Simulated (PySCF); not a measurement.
Caution: the highest occupied level lies above zero, which in an anion is commonly a sign of self-interaction error.

Cartesian coordinates (Å):
SMILES: [BH2][Al-][NH2]
```xyz
7

B     -1.7194     0.0448    -0.0181
Al     0.0799    -0.8956     0.3502
N      1.7108    -0.1203     0.0490
H     -1.7172     1.1794    -0.4598
H     -2.7948    -0.4729     0.1817
H      1.8337     0.8137    -0.3186
H      2.6070    -0.5489     0.2156
```
Charge -1, spin multiplicity 3.

**Question.** What highest occupied spin orbital and total energy does PBE0-D3(BJ)/def2-TZVPD (PySCF) give?

**Answer.** 
```yaml
highest_occupied_spin_orbital: 0.38 eV
total_energy: -324.2465 Ha
```
